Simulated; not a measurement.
`S[SiH2]BCCl` + `C[S][AlH2]` → `CS[SiH2]S` + `[AlH2][BH]CCl`  (redistribution)

Gas-phase electronic energies from the program, PBE0-D4/def2-TZVP geometries. CBS: MP2 limit from def2 TZ/QZ plus the TZ coupled-cluster correction, frozen cores. DFT in def2-TZVPP. B3LYP here is the variant with VWN-RPA as its local correlation; programs differ in this. One conformer a species, not always the lowest. Close contacts that the SMILES don't draw, and that count in the energies: Cl···B 2.14 Å in `S[SiH2]BCCl`; Cl···B 2.18 Å in `[AlH2][BH]CCl`.

```csv
level,ΔE (kJ/mol),difference from CCSD(T)/CBS
PBE-D4,72.7,-1.8
r2SCAN-D4,75.7,1.2
PBE0-D4,72.9,-1.6
B3LYP-D4,73.8,-0.7
ωB97M-V,73.8,-0.7
PBE,71.2,-3.3
r2SCAN,75.3,0.8
SCS-MP2/def2-TZVPP,73.6,-0.9
CCSD(T)/def2-TZVPP,74.9,0.4
HF/def2-QZVPP,69.1,-5.4
CCSD(T)/CBS,74.5,0
```

Largest T1 diagnostic among the species: 0.012.

In def2-TZVPP, CCSD(T) changes the Hartree–Fock value by +5.2 kJ/mol (the triples alone add +1.1 kJ/mol) and MP2 changes it by +6.2 kJ/mol.

CCSD(T)/CBS has its own doubt, a few kJ/mol and more with outer-core shells, so smaller differences from it don't rank the levels.

Wall times of runs on species here (8 to 11 atoms): PBE-D4/def2-TZVPP single point (4 runs), 1.6 to 3.6 s each on 2 to 4 threads; PBE0-D4/def2-TZVP vibrational analysis (3 runs), 95 s to 2.7 min each on 2 threads. They ran on various AMD EPYC and Arm Neoverse processors. The hosts were shared, so the times are rough. The program was a development build.
